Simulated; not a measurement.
Program: an electronic-structure code.

Input file:

```yaml
crystal:
  periodic: [false, false, false]
  atoms:
    - { symbol: "N", position_ang: [-1.359598, 0.813757, -0.299165] }
    - { symbol: C, position_ang: [0.066137, 0.640903, -0.091891] }
    - { symbol: Si, position_ang: [0.445525, -0.632373, 1.311994] }
    - { symbol: Si, position_ang: [0.726669, -0.981036, -0.909651] }
    - { symbol: H, position_ang: [-1.54282, 1.213174, -1.219917] }
    - { symbol: H, position_ang: [-1.74505, 1.466559, 0.383636] }
    - { symbol: H, position_ang: [0.728742, 1.52393, -0.147414] }
    - { symbol: H, position_ang: [1.642802, -0.356159, 2.163505] }
    - { symbol: H, position_ang: [-0.743943, -1.108132, 2.076113] }
    - { symbol: H, position_ang: [-0.258188, -1.710046, -1.760379] }
    - { symbol: H, position_ang: [2.104923, -0.927676, -1.48613] }
basis:
  gaussian: { orbitals: cc-pVDZ }
hamiltonian:
  xc: pbe0
neb:
  order_check: false
  images: 7
  f_tol: 0.03
  max_iterations: 6
  final_atoms:
    - { symbol: "N", position_ang: [-0.94497952, 1.36477364, -0.33319942] }
    - { symbol: C, position_ang: [-0.00989309, 0.27042834, -0.04356672] }
    - { symbol: Si, position_ang: [0.52135004, -0.73672158, 1.35642143] }
    - { symbol: Si, position_ang: [0.80721349, -1.09076507, -0.90129502] }
    - { symbol: H, position_ang: [-0.71288531, 1.83428667, -1.2169923] }
    - { symbol: H, position_ang: [-0.91189237, 2.09077743, 0.39293598] }
    - { symbol: H, position_ang: [-1.9356723, 1.08255001, -0.41068313] }
    - { symbol: H, position_ang: [1.56930631, -0.23841192, 2.32496244] }
    - { symbol: H, position_ang: [-0.43755381, -1.5854966, 2.16669786] }
    - { symbol: H, position_ang: [0.04281339, -2.1809309, -1.62493607] }
    - { symbol: H, position_ang: [2.07739218, -0.86758903, -1.68964406] }
  initial_path: idpp
  optimiser: bfgs
```

Run as:

```bash
$ dft run input.yaml --threads 2 --pin off --max-ram 3072MiB --backend cpu --events-out ev --progress --plain --runs-dir out
```

Q: What does the program answer?

A: The input was rejected before any iteration.

```
Error: YAML parse error: error: line 37 column 14: unknown variant `bfgs`, expected one of quadratic_models, fire, lbfgs
  --> <input>:37:14
   |
35 |     - { symbol: H, position_ang: [2.07739218, -0.86758903, -1.68964406] }
36 |   initial_path: idpp
37 |   optimiser: bfgs
   |              ^ unknown variant `bfgs`, expected one of quadratic_models, fire, lbfgs
```

Time and hardware: the PBE0/cc-pVDZ path search behind this (11 atoms in its input) lasted 0.02 s of wall time on 2 threads of Intel Xeon Platinum 8488C (Sapphire Rapids). The host was shared with other jobs. The program was a development build.
